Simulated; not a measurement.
Reaction (cleavage of the Si–Si bond): `[SiH3][SiH2][SiH2][GeH2][SiH2][SiH3]` + `CCO` → `CCO[SiH3]` + `[SiH3][SiH2][GeH2][SiH2][SiH3]`

Calculated with an electronic-structure code (gas phase, PBE0-D4/def2-TZVP geometries, no zero-point term in ΔE). CBS: MP2 limit from def2 TZ/QZ plus the TZ coupled-cluster correction, frozen cores. Functionals use def2-TZVPP. For Ge outer-core shells are correlated without core-valence functions, which leaves a few kJ/mol of doubt a bond. Scalar relativity is left out up to krypton. Each species was taken in one conformer, which may not be the lowest.

Problem. Is it downhill or uphill in electronic energy at CCSD(T)/CBS, and by how much? (Estimate.)

Solution. The calculation gave: Downhill: ΔE = -18.4 kcal/mol.

Problem. What do these levels give: B97M-V, PBE0-D4, r2SCANh-D4, ωB97X-V, PBE, r2SCANh, r2SCAN0, HF/def2-SVP, CCSD(T)/def2-SVP, HF/def2-TZVPP, MP2/def2-QZVPP, SCS-MP2/def2-QZVPP? (Estimate.)

Solution. The program gave: B97M-V -17.7, PBE0-D4 -14.2, r2SCANh-D4 -17.4, ωB97X-V -18.5, PBE -14.3, r2SCANh -18.0, r2SCAN0 -18.3, HF/def2-SVP -23.1, CCSD(T)/def2-SVP -17.4, HF/def2-TZVPP -26.4, MP2/def2-QZVPP -20.3, SCS-MP2/def2-QZVPP -21.9 kcal/mol.

Largest T1 diagnostic among the species: 0.013.

From PBE to PBE0 (25 % exact exchange), in def2-TZVPP and without D4, ΔE moves by −1.3 kcal/mol. The D4 term adds +2.3 kcal/mol with B3LYP and +1.4 kcal/mol with PBE0; it sums over pairs of atoms, weighted by their polarisabilities, and B3LYP, whose exchange is more repulsive, gets the larger term.

B3LYP here is the variant with VWN-RPA as its local correlation; programs differ in this.

Wall times of runs on species here (9 to 20 atoms): PBE0-D4/def2-TZVPP single point (4 runs), 1.9 to 3.8 s each on 2 to 4 threads, plus one NVIDIA H100 GPU for 2 of the runs; PBE0-D4/def2-TZVP vibrational analysis (2 runs), 63 s to 2 min each on 2 to 4 threads. The processor was Arm Neoverse V1 (where recorded). Some hosts and some GPUs were shared with other jobs. The program was a development build.
